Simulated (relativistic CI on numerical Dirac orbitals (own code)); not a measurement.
Rn¹⁵⁺: sensitivity of the levels to the model

Base calculation: Dirac-Coulomb-Breit CI, KLI orbitals optimised for each configuration, QED by a radiative potential, unscaled Slater integrals.

CI space (outside the closed core [Kr] 4d10 4f14): 5s2 5p6 5d3, 5s2 5p6 5d2 5f, 5s2 5p5 5d4, 5s2 5p6 5d2 6s, 5s2 5p6 5d2 6p, 5s2 5p6 5d2 5g, 5s 5p6 5d4, 5s2 5p6 5d 5f 6s, 5s2 5p6 5d 6s 6p, 5s2 5p6 5d2 6d, 5s2 5p6 5d 5f2, 5s2 5p6 5f3, 5s2 5p6 5f2 6s, 5s2 5p6 5f2 6p, 5s2 5p6 5f2 5g, 5s2 5p6 5d 6s2, 5s2 5p6 5f 6s2, 5s2 5p6 6s2 6p, 5s2 5p6 5g 6s2, 5s2 5p6 5d 5f 6p, 5s2 5p6 5f 6s 6p, 5s2 5p6 5f 6p2, 5s2 5p6 5f 5g 6p, 5s2 5p6 5d 6p2, 5s2 5p6 6s 6p2, 5s2 5p6 6p3, 5s2 5p6 5g 6p2, 5s2 5p6 5d 5g2, 5s2 5p6 5f 5g2, 5s2 5p6 5g2 6s, 5s2 5p6 5g2 6p, 5s2 5p6 5g3. Double excitations out of closed p, d and f shells are left out; levels of such configurations are missing from the list, as are those of other unlisted configurations, and high levels can miss mixing partners. These lack a partner that the ground configuration has and come out too high: 5s2 5p6 5d2 6d.

Variants: (1) P86 correlation estimate; (2) one mean potential for all configurations; (3) only the first configuration. Shifts of the energy above 5s2 5p6 5d3 4F_3/2, in cm⁻¹, for the lowest level and the first level of each name with at least 55 % of one term (blank where a level changes its place among those of its configuration and J or its character, or is not in the variant):

```csv
Level,Base,Δ(1),Δ(2),Δ(3)
5s2 5p6 5d3 4F_3/2,0,0,0,0
5s2 5p6 5d3 4F_5/2,35108,-3,-61,-825
5s2 5p6 5d3 4P_1/2,52444,+5,-55,+1351
5s2 5p6 5d3 4P_5/2,79541,+7,-68,+1762
5s2 5p6 5d3 2P_1/2,101390,+9,-116,+1634
5s2 5p6 5d3 2H_11/2,108322,+1,-138,-1161
5s2 5p6 5d3 2D_5/2,109196,+8,-104,+2296
5s2 5p6 5d3 2F_7/2,120612,+10,-121,+1709
5s2 5p6 5d2 6s 4F_3/2,594108,+7564,-571,
5s2 5p6 5d2 6s 4P_1/2,627042,+7570,-550,
5s2 5p6 5d2 6s 4F_7/2,638754,+7566,-447,
5s2 5p6 5d2 6s 4P_3/2,655458,+7568,-473,
5s2 5p6 5d2 6s 4F_9/2,657807,+7566,-451,
5s2 5p6 5d2 6s 2G_7/2,664856,+7568,-395,
```

At this charge energies of transitions that change n are usually good to better than 1 %, and those within a shell (Δn = 0) to a few per cent. Terms inside the open d or f shell come out 10 to 20 % too wide with unscaled integrals. Levels and lines within the n = 5 or 6 shells can be off by up to 10 % or somewhat more, and those that change n by about 2 %, since core polarisation is missing.

Ionisation energy from the two ground configurations alone: base 316.862 eV; P86 correlation estimate 318.533 eV. The NIST ASD value (theoretical) is 317 eV.

LS names give the leading component of a level, which can be under half, so a name can repeat, a term be missing and a line seem to break the LS rules.

Timing: 4 timed runs behind this took 0.08 to 2.5 s of wall time each, on one thread of Intel Xeon 6975P-C (Granite Rapids). The hosts were shared with other jobs.
